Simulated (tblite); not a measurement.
Compound: C₇H₉ (doublet state).
Cartesian coordinates in Å at the GFN2-xTB level; atoms count from 1:
```
atom  x, y, z in Å
C1     2.5511   -0.9515   -1.3598
C2     1.6056   -0.3629   -0.7136
C3     0.5996    0.2396   -0.0386
C4     0.7882    1.4343    0.6237
C5    -0.7190   -0.4589   -0.0535
C6    -2.0014    0.3250   -0.0943
C7    -1.6235   -0.4167    1.1467
H8     2.7480   -0.7610   -2.4083
H9     3.2151   -1.6712   -0.8955
H10    1.7479    1.9164    0.6169
H11   -0.0064    1.9167    1.1597
H12   -0.6995   -1.3864   -0.6138
H13   -2.8111   -0.0557   -0.6987
H14   -1.9344    1.4021   -0.0893
H15   -2.1716   -1.3111    1.4021
H16   -1.2964    0.1502    2.0049
```

Calculated harmonic vibrations of the isolated species, GFN2-xTB (tblite), most abundant isotopes, no scaling. The method is semi-empirical: single wavenumbers can be off by several per cent or more. One conformer, not necessarily the lowest. Open shells enter through the occupations alone, without spin polarisation, and single modes of such species can be off by tens of per cent.

Harmonic wavenumbers (cm⁻¹): 66.5, 132.7, 167.3, 258.2, 260.1, 419.5, 434.6, 515.2, 519.6, 567.1, 707.0, 760.6, 810.7, 856.6, 863.6, 930.9, 936.8, 967.7, 1004.4, 1066.4, 1068.1, 1080.8, 1102.8, 1156.7, 1202.8, 1259.4, 1342.5, 1387.9, 1406.3, 1439.7, 1464.1, 1490.3, 1955.6, 2979.2, 3000.1, 3042.9, 3085.5, 3087.3, 3093.4, 3109.0, 3132.2, 3164.8.

A = 5626, B = 1683, C = 1456 MHz; mass 93.070 u (most abundant isotopes); point group Cs, symmetry number 1; spin multiplicity 2.

Problem. What is the zero-point energy?

Solution. ½Σν̃ = 28648 cm⁻¹ = 342.71 kJ/mol.

Problem. Give the ideal-gas entropy at 200 K and 1 bar in the rigid-rotor, harmonic-oscillator model (classical rotation).

Solution. Translation 157.09, rotation 110.28, vibration 46.63, spin (R ln 2) 5.76: S = 319.8 J/(mol K).

Problem. And Cp and H(200 K) − H(0)?

Solution. Cp = 92.86 J/(mol K), of which vibrations give 59.60 (their classical limit is 42 R = 349.2); H(200 K) − H(0) = 12.10 kJ/mol without the zero-point energy, 5.45 from vibrations.

Problem. Blend soft modes into free rotors: weight 1/[1 + (100 cm⁻¹/ν̃)⁴] for the oscillator and the rest for a rotor with moment μB/(μ + B), μ = h/(8π²ν), B = 10⁻⁴⁴ kg m². What vibrational entropy results?

Solution. 44.74 J/(mol K) in place of 46.63, which changes −T·S at 200 K by +0.38 kJ/mol.

Problem. What must be added to the electronic energy to get the Gibbs energy at 200 K and 1 bar?

Solution. ZPE + [H(200 K) − H(0)] − T·S = 342.71 + 12.10 − 63.95 = 290.86 kJ/mol.

Problem. Which modes carry the vibrational entropy at 200 K?

Solution. 66.5 cm⁻¹: 14.52; 132.7 cm⁻¹: 9.01; 167.3 cm⁻¹: 7.26; 258.2 cm⁻¹: 4.27; 260.1 cm⁻¹: 4.22; 419.5 cm⁻¹: 1.71 J/(mol K); the other 36 give 5.64 together.

Hindered rotation and anharmonicity are outside this model. Other conformers, if any are populated, would add a mixing term that is left out.

Cost: the GFN2-xTB harmonic vibrations run behind this (16 atoms in its input) took 0.43 s on one thread of Arm Neoverse V1. The host was shared, so the time is rough.
